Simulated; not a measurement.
A geometry optimisation was started from the structure below. GaO4, start arrangement: planar ring, atoms in the order Ga-O-O-O-O.

```xyz
5

Ga     1.3010     0.0000     0.0000
O      0.4020     1.2373     0.0000
O     -1.0525     0.7647     0.0000
O     -1.0525    -0.7647     0.0000
O      0.4020    -1.2373     0.0000
```
Charge 0, spin multiplicity 2.

Q: Describe the outcome of relaxing it with PBE-D3(BJ)/def2-TZVP, unrestricted.

A: After 13 energy evaluations the energy has fallen by 112.5 kcal/mol and the atoms rearrange to a network that is a bent chain O–O–Ga–O–O. Against the start: No longer counted as bonds: O3–O4 (1.53 → 1.74 Å). The end point (C2v): minimum.

Final geometry:
```xyz
5

Ga     1.8683     0.0000     0.0000
O      0.1491     1.2252     0.0296
O     -1.0832     0.8722     0.0211
O     -1.0832    -0.8722    -0.0211
O      0.1491    -1.2252    -0.0296
```

Another start of this set ends 8.58 kcal/mol lower at this level ([O][Ga]1[O]O[O]1; C2v). At the end point <S²> = 0.75. The multiplicity was held at 2; other spin states were not compared, and one may lie lower. Bonds are judged by distance (1.2 times the sum of covalent radii, 1.32 for bridging hydrogen, 1.5 where pieces are held stiffly; atoms across a flat four-ring of two O, N, S or halogen bridges, and doubly bridged s-block atoms, are not joined).

The first relaxation and Hessian took roughly 4 core-minutes.
